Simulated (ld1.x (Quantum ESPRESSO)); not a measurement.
curium, TM semilocal: configuration errors across variants

ld1.x (Quantum ESPRESSO) 7.5 input, shortened:

```
&input
   title='Cm', zed=96., rel=1, dft='PBESOL', iswitch=3,
   config='[Rn] 5f6 6d2 7s2 7p0'
 /
 &inputp
   pseudotype=1, tm=.true., lloc=3,
   nlcc=.true., rcore=0.70
 /
4
7S  1  0   2.00   0.00  2.35  2.35  0.0
7P  2  1   0.00   0.00  3.15  3.15  0.0
6D  3  2   2.00   0.00  2.65  2.65  0.0
5F  4  3   6.00   0.00  1.40  1.40  0.0
 &test
   configts(1)='5f6 6d2 7s2 7p0'
 /
```

All-electron excitation energies from the reference (eV): (1) 5f7 6d1 7s2 7p0 -6.280; (2) 5f7 6d1 7s1 7p0 0.899; (3) 5f7 6d1 7s0 7p0 13.705; (4) 5f8 6d1 7s0 7p0 -0.693; (5) 5f7 6d2 7s1 7p0 -3.695; (6) 5f6 6d2 7s1 7p0 7.710; (7) 5f7 6d1.5 7s1.5 7p0 -5.002.

A semilocal file is local in each channel, so a ghost entry of none says nothing of the separable form that plane-wave codes build from it.

2 further variants failed, have other tests or too few solved ones, and are left out.

Errors AE − PS in meV (a dash: test not solved or not reliable):

```tsv
change	(1)	(2)	(3)	(4)	(5)	(6)	(7)	bound ghosts
base	-356	-407	-434	-1581	-461	-4.9	-406	none
wave 6d (bound): rc 2.65 bohr becomes 6d (bound): rc 3.22 bohr	-350	-402	-430	-1568	-458	-4.9	-401	none
wave 7p (bound): rc 3.15 bohr becomes 7p (bound): rc 3.52 bohr	-356	-407	-434	-1581	-461	-4.9	-406	none
wave 5f (bound): rc 1.40 bohr becomes 5f (bound): rc 1.80 bohr	-335	-386	-410	-1558	-448	-5.0	-389	none
```

Problem. Give the same row for: all radii but the core radius scaled by about 1.41 (s 3.30, p 4.44, d 3.74, f 1.98 bohr).

Solution. -435, -503, -601, -1914, -605, -10, -520; bound ghosts: none.

Run times: 5 timed runs behind this needed 3.5 to 3.6 s of wall time each (median 3.5 s), on one thread (processor not recorded).
